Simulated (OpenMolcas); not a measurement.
# Rn⁵⁺: effect of the basis set

```
Program             : OpenMolcas 26.06
Method              : RASSCF
Active space        : 1 electron in 9 orbitals (RAS2 6p; RAS3 6d 7s, at most 1 electron)
State averaging     : 2S+1 = 2 odd, 3 roots; 2S+1 = 2 even, 6 roots
Spin-orbit coupling : state interaction with AMFI integrals over the reference wave functions, term energies averaged over their components
```

A. ANO-RCC-VQZP [9s8p6d4f3g], DKH2, point nucleus; cost about 13 core-seconds
B. ANO-R3 [9s8p6d3f3g2h], X2C, finite nucleus; cost roughly 30 core-seconds
C. ANO-RCC [11s10p9d6f4g], DKH2, point nucleus; cost roughly 40 core-seconds

Energies in cm⁻¹ above 6s² 6p ²P°_1/2.

```json
{"Level": "6s² 6p ²P°_1/2", "A": "0.0", "B": "0.0", "C": "0.0"}
{"Level": "6s² 6p ²P°_3/2", "A": "38428", "B": "38391", "C": "39005"}
{"Level": "6s² 6d ²D_3/2", "A": "188462", "B": "188517", "C": "188841"}
{"Level": "6s² 6d ²D_5/2", "A": "193003", "B": "193159", "C": "193300"}
{"Level": "6s² 7s ²S_1/2", "A": "211252", "B": "212967", "C": "211134"}
```

Among A to C the level of the table that moves most is 6s² 7s ²S_1/2, by 1800 cm-1 (lowest in C, highest in B).

ANO sets are built for valence states and can reach diffuse excited orbitals poorly, and with the s shell closed the s pⁿ⁺¹ terms that mix with these levels are absent. Spin-orbit splittings of 6p shells tend to come out small when the coupling is added on scalar orbitals. With one active electron the reference holds no correlation, so core polarisation is missing. Levels of configurations outside the active space are missing.

° marks odd parity.
